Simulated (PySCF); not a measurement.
A side-by-side comparison of computed properties.

First species: C5H6N2OS.
Geometry (GFN2-xTB, Å), atoms numbered from 1 in this order:
```
atom  x, y, z in Å
C1    -2.4838   -0.9155   -0.0222
O2    -1.8175    0.3174    0.2011
C3    -0.4916    0.3073    0.1019
C4     0.2130    1.5060    0.3144
C5     1.5902    1.4346    0.1987
C6     2.1820    0.2302   -0.1098
N7     1.4289   -0.8789   -0.2994
S8     2.1080   -2.3200   -0.6663
N9     0.1075   -0.8290   -0.1921
H10   -3.5436   -0.7062    0.1017
H11   -2.1537   -1.6658    0.6978
H12   -2.2806   -1.2844   -1.0288
H13   -0.3142    2.4120    0.5517
H14    2.2066    2.3070    0.3465
H15    3.2445    0.0932   -0.2173
```

Second species: 2,2-chlorofluoropropane, C3H6ClF.
SMILES: `CC(C)(F)Cl`

Levels: PBE0/def2-SVPD for dipole moment, HOMO energy, LUMO energy, HOMO–LUMO gap, static isotropic polarisability and electronic spatial extent ⟨r²⟩ about the centre of nuclear charge; TDDFT PBE0/def2-SVPD for lowest singlet excitation; TDA PBE0/def2-SVPD for lowest triplet excitation (Tamm–Dancoff); GFN2-xTB for rotational constant A and rotational constant C. Geometries: GFN2-xTB. Each species is one conformer at its optimised geometry, gas phase, non-relativistic unless stated. Electronic properties by PySCF.

The conformers computed, where there is a choice (atom-mapped SMILES and torsion angles):
- `[CH3:1][O:2][c:3]1[cH:4][cH:5][cH:6][n+:7]([S-:8])[n:9]1`: C1–O2–C3–C4 180°

(1) Which has the higher HOMO–LUMO gap?

(2) Which of the two has the higher dipole moment, and by how much?

(3) Which has the higher rotational constant C?

(4) Which has the higher ⟨r²⟩?

(5) Which has the higher T1 energy?

(6) Which has the higher static isotropic polarisability?

(7) Which has the higher LUMO energy?

(8) Which has the higher rotational constant A?

## Answers

(1) The second: 9.12 eV against 3.65 eV, a difference of 5.47 eV.

(2) The first: 4.58 D against 2.52 D, a difference of 2.06 D.

(3) The second: 3.047 GHz against 0.769 GHz, a difference of 2.278 GHz.

(4) The first: 1419 bohr² against 517 bohr², a difference of 902 bohr².

(5) The second: 6.64 eV against 1.65 eV, a difference of 4.99 eV.

(6) The first: 112.1 au against 53.3 au, a difference of 58.8 au.

(7) The second: 0.42 eV against -2.36 eV, a difference of 2.78 eV.

(8) The second: 4.831 GHz against 2.283 GHz, a difference of 2.548 GHz.

On the first: In atomic units the dipole is 1.80 e·bohr (1 au = 2.5417 D). The polarisability is 16.61 Å³ as a volume (1 au = 0.148185 Å³), or 1.51 au for each of the 74 electrons.

On the second: The polarisability is 7.89 Å³ as a volume (1 au = 0.148185 Å³), or 1.07 au for each of the 50 electrons. In wavenumbers S1 is 59500 cm⁻¹ (1 eV = 8065.54 cm⁻¹).

Of two timed runs behind this (TDDFT PBE0/def2-SVPD; inputs of 11 to 15 atoms), the shorter took 18 s of wall time and the longer 70 s, on one thread (processor not recorded).
